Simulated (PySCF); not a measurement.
**Steps of a relaxation of Sm(C4H4)**

Sm(C4H4) (singlet in the valence; each metal's 4f electrons, 6 of them, lie in its core potential, out of spins and levels; a saddle point, relaxed within its symmetry). PySCF 2.14.0, RKS PBE, Sm lcecp-0-SVP with ECP52, C def2-SVP, H def2-SVP; non-relativistic Hamiltonian with scalar-relativistic core potentials where named; density fitting; no spin-orbit coupling. Origin of the start: template. Columns: position (Å) and force (eV/Å). Energies are counted from the last step; some of the 9 steps are shown. Forces carry noise of the integration grid, about 0.01 to 0.03 eV/Å.

Run from Python with OMP_NUM_THREADS=2. Where DIIS fails, smearing, a level shift and second-order steps follow.
It took 62 s on 2 threads of Arm Neoverse V1, on a shared host, from the converged density of the start.

```xyz
9
step 0  E = 0.351 eV
Sm    0.0000    0.0000   -0.6591    -0.08   -0.08    2.15
C     1.0300    0.0000    1.9204    -0.05    0.02   -0.59
C     0.0000    1.0300    1.9204     0.02   -0.05   -0.59
C    -1.0300    0.0000    1.9204    -0.30    0.42   -0.93
C     0.0000   -1.0300    1.9204     0.42   -0.30   -0.93
H     2.1200    0.0000    1.9704     0.32   -0.02    0.19
H     0.0000    2.1200    1.9704    -0.02    0.32    0.19
H    -2.1200    0.0000    1.9704    -0.31   -0.01    0.26
H     0.0000   -2.1200    1.9704    -0.01   -0.31    0.26
```

```xyz
9
step 3  E = 0.009 eV
Sm    0.0000    0.0000   -0.5495     0.00    0.00    0.37
C     1.0402    0.0000    1.8385    -0.14    0.00   -0.05
C     0.0000    1.0402    1.8385     0.00   -0.14   -0.05
C    -1.0402    0.0000    1.8385     0.14    0.00   -0.05
C     0.0000   -1.0402    1.8385     0.00    0.14   -0.05
H     2.1290    0.0000    2.0250    -0.13    0.00   -0.04
H     0.0000    2.1290    2.0250     0.00   -0.13   -0.04
H    -2.1290    0.0000    2.0250     0.13    0.00   -0.04
H     0.0000   -2.1290    2.0250     0.00    0.13   -0.04
```

```xyz
9
step 5  E = 0.001 eV
Sm    0.0000    0.0000   -0.5277     0.00    0.00    0.03
C     1.0363    0.0000    1.8370    -0.01    0.00    0.01
C     0.0000    1.0363    1.8370     0.00   -0.01    0.01
C    -1.0363    0.0000    1.8370     0.01    0.00    0.01
C     0.0000   -1.0363    1.8370     0.00    0.01    0.01
H     2.1208    0.0000    2.0210     0.03    0.00   -0.02
H     0.0000    2.1208    2.0210     0.00    0.03   -0.02
H    -2.1208    0.0000    2.0210    -0.03    0.00   -0.02
H     0.0000   -2.1208    2.0210     0.00   -0.02   -0.02
```

Problem. Where does the relaxation end?

Solution. It converges at step 8 in C4v:
```xyz
9
step 8  E = 0
Sm    0.0000    0.0000   -0.5182
C     1.0364    0.0000    1.8432
C     0.0000    1.0364    1.8432
C    -1.0364    0.0000    1.8432
C     0.0000   -1.0364    1.8432
H     2.1239    0.0000    2.0125
H     0.0000    2.1239    2.0125
H    -2.1239    0.0000    2.0125
H     0.0000   -2.1239    2.0125
```

Problem. How did the contacts change?

Solution. 
| contact | start (Å) | end (Å) |
| --- | --- | --- |
| Sm1–C2 (C4H4) | 2.778 | 2.579 |


An lcecp potential fixes the number of 4f electrons, so in runs with it no electron can move into or out of that shell.
